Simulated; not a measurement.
Q: Coherent X-ray form factor from a spherical all-electron density. Method: scalar-relativistic Kohn-Sham, r2SCAN, spin-unpolarised, spherical densities, finite nucleus; meta-GGA in the generalised Kohn-Sham scheme; Fermi nuclear charge, rms radius of each element as measured or else 0.836 A^(1/3) + 0.57 fm; computed with a radial shooting solver on a logarithmic mesh with Libxc functionals.

sin(theta)/lambda (1/angstrom)  f0 (electrons)
0.05                                   103.477
0.1                                     99.683
0.15                                    94.943
0.2                                     90.018
0.25                                    85.149
0.3                                     80.419
0.4                                     71.643
0.5                                     64.092
0.6                                     57.801
0.8                                     48.207
1                                       41.323
1.25                                    34.982
1.5                                     30.002
2                                       22.151

The species is in the configuration that NIST lists as its ground one. Which atom or ion scatters so?

A: Neutral dubnium, [Rn] 5f14 6d3 7s2. Extrapolating in s^2 from the first two rows gives f0(0) = 104.7, near the electron count 105; among species with that count, the fall with angle is slower the higher Z, and the table is that of Z = 105; from so few rows the species is fixed only to a neighbour or two.

The calculation behind this needed 2.2 s of wall time on one thread (processor not recorded).
